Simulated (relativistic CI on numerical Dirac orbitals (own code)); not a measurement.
Slater and spin-orbit integrals, Md⁷⁵⁺

Method of calculation: Dirac-Coulomb-Breit CI, orbitals from a KLI potential per configuration, QED by a radiative potential, unscaled Slater integrals (own radial code, finite nucleus).

Slater integrals F^k, G^k are unscaled and averaged over j, outside the closed core [Ne]; ζ comes from projecting the Hamiltonian with its Breit term on Σ l·s of the shell.

- 3s²3p⁶3d⁸: F^2(3d,3d) = 866790, F^4(3d,3d) = 559440, ζ(3d) = 959740 cm⁻¹; <r>(3d) = 0.1175, <r^2>(3d) = 0.01602 (bohr units).
- 3s²3p⁵3d⁹: ζ(3p) = 8.3018e+06, F^2(3p,3d) = 759490, G^1(3p,3d) = 814100, G^3(3p,3d) = 539530, ζ(3d) = 955040 cm⁻¹; <r>(3p) = 0.1278, <r^2>(3p) = 0.01913, <r>(3d) = 0.1176, <r^2>(3d) = 0.01604 (bohr units).
- 3s²3p⁴3d¹⁰: F^2(3p,3p) = 745050, ζ(3p) = 8.3015e+06 cm⁻¹; <r>(3p) = 0.1279, <r^2>(3p) = 0.01915 (bohr units).

Give the Racah parameters of the d shell in 3s²3p⁶3d⁸.

B = F²/49 − 5F⁴/441 = 11347 cm⁻¹ and C = 35F⁴/441 = 44400 cm⁻¹.

Averages of the first 10 configurations, taken without configuration mixing, which lowers the lowest level and can move excited configurations by several eV; other configurations of the list can lie among them:

```csv
Configuration,Parity,States,Average energy above the lowest level (eV)
3s²3p⁶3d⁸,even,45,248.0
3s²3p⁵3d⁹,odd,60,1508.4
3s²3p⁴3d¹⁰,even,15,2781.0
3s3p⁶3d⁹,even,20,2938.8
3p⁶3d¹⁰,even,1,5646.2
3s3p⁵3d¹⁰,odd,12,4196.4
3s²3p⁶3d⁷4s,even,240,3797.3
3s²3p⁶3d⁷4p,odd,720,4342.1
3s²3p⁴3d⁹4s,even,300,6304.7
3s²3p⁶3d⁷4d,even,1200,4825.6
```

The calculation behind this needed 0.73 s (wall time) on one thread (processor not recorded).
